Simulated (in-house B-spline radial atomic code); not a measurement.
Successive ionisation energies of thorium; each step leads to the configuration of the next row (after the last: [Ne] 3s2). NIST's values go from ground level to ground level; the uncertainty of those that are theory runs from under 0.1 % in few-electron ions to several per cent in heavy many-electron ones. Computed with a radial B-spline atomic code at the basis-set limit: non-relativistic Hartree-Fock, average of the configuration, point nuclei.

This level leaves out relativity, spin-orbit splitting included, which matters for heavy ions.

```json
{"ion": "Th65+", "configuration": "[Ar] 3d7", "ionisation energy (eV)": "7501.3", "tabulated value (eV)": "7480", "tabulated kind": "tabulated theory", "computed minus tabulated (eV)": "21", "highest orbital": "3d", "largest mean radius (bohr)": "0.16858"}
{"ion": "Th66+", "configuration": "[Ar] 3d6", "ionisation energy (eV)": "7669.9", "tabulated value (eV)": "7650", "tabulated kind": "tabulated theory", "computed minus tabulated (eV)": "20", "highest orbital": "3d", "largest mean radius (bohr)": "0.1679"}
{"ion": "Th67+", "configuration": "[Ar] 3d5", "ionisation energy (eV)": "7840.0", "tabulated value (eV)": "7810", "tabulated kind": "tabulated theory", "computed minus tabulated (eV)": "30", "highest orbital": "3d", "largest mean radius (bohr)": "0.16722"}
{"ion": "Th68+", "configuration": "[Ar] 3d4", "ionisation energy (eV)": "8011.6", "tabulated value (eV)": "8180", "tabulated kind": "tabulated theory", "computed minus tabulated (eV)": "-168", "highest orbital": "3d", "largest mean radius (bohr)": "0.16655"}
{"ion": "Th69+", "configuration": "[Ar] 3d3", "ionisation energy (eV)": "8184.7", "tabulated value (eV)": "8350", "tabulated kind": "tabulated theory", "computed minus tabulated (eV)": "-165", "highest orbital": "3d", "largest mean radius (bohr)": "0.16588"}
{"ion": "Th70+", "configuration": "[Ar] 3d2", "ionisation energy (eV)": "8359.2", "tabulated value (eV)": "8550", "tabulated kind": "tabulated theory", "computed minus tabulated (eV)": "-191", "highest orbital": "3d", "largest mean radius (bohr)": "0.16522"}
{"ion": "Th71+", "configuration": "[Ar] 3d1", "ionisation energy (eV)": "8535.3", "tabulated value (eV)": "8720", "tabulated kind": "tabulated theory", "computed minus tabulated (eV)": "-185", "highest orbital": "3d", "largest mean radius (bohr)": "0.16456"}
{"ion": "Th72+", "configuration": "[Ne] 3s2 3p6", "ionisation energy (eV)": "8997.5", "tabulated value (eV)": "9220", "tabulated kind": "tabulated theory", "computed minus tabulated (eV)": "-223", "highest orbital": "3p", "largest mean radius (bohr)": "0.1639"}
{"ion": "Th73+", "configuration": "[Ne] 3s2 3p5", "ionisation energy (eV)": "9147.8", "tabulated value (eV)": "9370", "tabulated kind": "tabulated theory", "computed minus tabulated (eV)": "-222", "highest orbital": "3p", "largest mean radius (bohr)": "0.16342"}
{"ion": "Th74+", "configuration": "[Ne] 3s2 3p4", "ionisation energy (eV)": "9299.0", "tabulated value (eV)": "9540", "tabulated kind": "tabulated theory", "computed minus tabulated (eV)": "-241", "highest orbital": "3p", "largest mean radius (bohr)": "0.16294"}
{"ion": "Th75+", "configuration": "[Ne] 3s2 3p3", "ionisation energy (eV)": "9451.0", "tabulated value (eV)": "9690", "tabulated kind": "tabulated theory", "computed minus tabulated (eV)": "-239", "highest orbital": "3p", "largest mean radius (bohr)": "0.16246"}
{"ion": "Th76+", "configuration": "[Ne] 3s2 3p2", "ionisation energy (eV)": "9603.9", "tabulated value (eV)": "10790", "tabulated kind": "tabulated theory", "computed minus tabulated (eV)": "-1186", "highest orbital": "3p", "largest mean radius (bohr)": "0.16199"}
{"ion": "Th77+", "configuration": "[Ne] 3s2 3p1", "ionisation energy (eV)": "9757.6", "tabulated value (eV)": "10970", "tabulated kind": "tabulated theory", "computed minus tabulated (eV)": "-1212", "highest orbital": "3p", "largest mean radius (bohr)": "0.16152"}
```

Timing: 14 timed runs behind this took 0.02 to 0.13 s of wall time each (median 0.04 s), on one thread (processor not recorded).
